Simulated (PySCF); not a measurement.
Isomers of C6H13FOSi2, mass 176.049 u with the commonest isotopes. Method used: PBE0/pcSseg-1 in PySCF (dipole) on a GFN2-xTB geometry, gas phase. One conformer each, none proved a minimum here; rigid rotors.

Problem. Order these by rotational constant C, largest first.
A. `[CH2:1]=[CH:2][C@@H:3]([F:4])/[C:5](=[CH:6]\[SiH3:7])[CH2:8][O:9][SiH3:10]` with C1–C2–C3–F4 136°, C2–C3–C5–C6 -93°, C3–C5–C8–O9 -155°, C5–C8–O9–Si10 72°
B. `[CH2:1]=[CH:2][Si@@:3]([F:4])([O:5][SiH3:6])[CH:7]1[CH2:8][CH2:9][CH2:10]1` with C1–C2–Si3–F4 -128°, C2–Si3–O5–Si6 101°, C2–Si3–C7–C8 -58°, Si3–C7–C8–C9 -133°, C7–C8–C9–C10 12°, C8–C9–C10–C7 -12°, Si3–C7–C10–C9 133°
C. `[CH3:1][CH2:2][O:3][C@@H:4]([F:5])[Si@H:6]1[CH2:7][CH:8]=[CH:9][SiH2:10]1` with C1–C2–O3–C4 -81°, C2–O3–C4–F5 73°, O3–C4–Si6–C7 -169°
D. `[CH2:1]=[CH:2][C@@H:3]([F:4])/[C:5](=[CH:6]/[SiH3:7])[CH2:8][O:9][SiH3:10]` with C1–C2–C3–F4 135°, C2–C3–C5–C6 -110°, C3–C5–C8–O9 -93°, C5–C8–O9–Si10 177°
E. `[CH3:1][O:2][CH2:3][SiH2:4][C:5]1=[CH:6][CH2:7][SiH2:8][C@@H:9]1[F:10]` with C1–O2–C3–Si4 178°, O2–C3–Si4–C5 -178°, C3–Si4–C5–C6 -8°

Solution. B (638.7 MHz), A (499.4 MHz), C (485.2 MHz), D (453.2 MHz), E (354.1 MHz).

Problem. Order these by radius of gyration √(Σ m r²/M), largest first.
A. `[CH2:1]=[CH:2][Si@@:3]([F:4])([O:5][SiH3:6])[CH:7]1[CH2:8][CH2:9][CH2:10]1` with C1–C2–Si3–F4 -128°, C2–Si3–O5–Si6 101°, C2–Si3–C7–C8 -58°, Si3–C7–C8–C9 -133°, C7–C8–C9–C10 12°, C8–C9–C10–C7 -12°, Si3–C7–C10–C9 133°
B. `[CH2:1]=[CH:2][C@@H:3]([F:4])/[C:5](=[CH:6]\[SiH3:7])[CH2:8][O:9][SiH3:10]` with C1–C2–C3–F4 136°, C2–C3–C5–C6 -93°, C3–C5–C8–O9 -155°, C5–C8–O9–Si10 72°
C. `[CH3:1][CH2:2][O:3][C@@H:4]([F:5])[Si@H:6]1[CH2:7][CH:8]=[CH:9][SiH2:10]1` with C1–C2–O3–C4 -81°, C2–O3–C4–F5 73°, O3–C4–Si6–C7 -169°
D. `[CH3:1][O:2][CH2:3][SiH2:4][C:5]1=[CH:6][CH2:7][SiH2:8][C@@H:9]1[F:10]` with C1–O2–C3–Si4 178°, O2–C3–Si4–C5 -178°, C3–Si4–C5–C6 -8°

Solution. D (2.866 Å), C (2.542 Å), B (2.514 Å), A (2.341 Å).

Problem. Order these by dipole moment, smallest first.
A. `[CH3:1][O:2][CH2:3][SiH2:4][C:5]1=[CH:6][CH2:7][SiH2:8][C@@H:9]1[F:10]` with C1–O2–C3–Si4 178°, O2–C3–Si4–C5 -178°, C3–Si4–C5–C6 -8°
B. `[CH2:1]=[CH:2][C@@H:3]([F:4])/[C:5](=[CH:6]/[SiH3:7])[CH2:8][O:9][SiH3:10]` with C1–C2–C3–F4 135°, C2–C3–C5–C6 -110°, C3–C5–C8–O9 -93°, C5–C8–O9–Si10 177°
C. `[CH2:1]=[CH:2][Si@@:3]([F:4])([O:5][SiH3:6])[CH:7]1[CH2:8][CH2:9][CH2:10]1` with C1–C2–Si3–F4 -128°, C2–Si3–O5–Si6 101°, C2–Si3–C7–C8 -58°, Si3–C7–C8–C9 -133°, C7–C8–C9–C10 12°, C8–C9–C10–C7 -12°, Si3–C7–C10–C9 133°
D. `[CH3:1][CH2:2][O:3][C@@H:4]([F:5])[Si@H:6]1[CH2:7][CH:8]=[CH:9][SiH2:10]1` with C1–C2–O3–C4 -81°, C2–O3–C4–F5 73°, O3–C4–Si6–C7 -169°

Solution. D (1.68 D), B (2.20 D), C (2.32 D), A (3.58 D).

```json
{"SMILES": "C=C[Si@@](F)(O[SiH3])C1CCC1", "point group": "C1", "Ia (u·Å²)": "499.65", "Ib (u·Å²)": "639.32", "Ic (u·Å²)": "791.27", "κ": "-0.19", "μa (D)": "0.87", "μb (D)": "0.36", "μc (D)": "2.12"}
{"SMILES": "COC[SiH2]C1=CC[SiH2][C@@H]1F", "point group": "C1", "Ia (u·Å²)": "219.70", "Ib (u·Å²)": "1245.90", "Ic (u·Å²)": "1427.04", "κ": "-0.95", "μa (D)": "0.24", "μb (D)": "3.53", "μc (D)": "0.58"}
{"SMILES": "CCO[C@@H](F)[Si@H]1CC=C[SiH2]1", "point group": "C1", "Ia (u·Å²)": "261.79", "Ib (u·Å²)": "971.42", "Ic (u·Å²)": "1041.55", "κ": "-0.95", "μa (D)": "0.90", "μb (D)": "1.11", "μc (D)": "0.90"}
{"SMILES": "C=C[C@@H](F)/C(=C\\[SiH3])CO[SiH3]", "point group": "C1", "Ia (u·Å²)": "460.64", "Ib (u·Å²)": "752.48", "Ic (u·Å²)": "1011.91", "κ": "-0.42", "μa (D)": "1.17", "μb (D)": "1.98", "μc (D)": "0.24"}
{"SMILES": "C=C[C@@H](F)/C(=C/[SiH3])CO[SiH3]", "point group": "C1", "Ia (u·Å²)": "572.93", "Ib (u·Å²)": "618.32", "Ic (u·Å²)": "1115.02", "κ": "0.70", "μa (D)": "1.58", "μb (D)": "1.02", "μc (D)": "1.14"}
```

Cost: 5 timed runs behind this (PBE0/pcSseg-1 NMR shielding; inputs of 23 atoms) took 2.1 to 2.4 min of wall time each (median 2.1 min), on one thread of Arm Neoverse N1. The hosts were shared, so the times are rough.
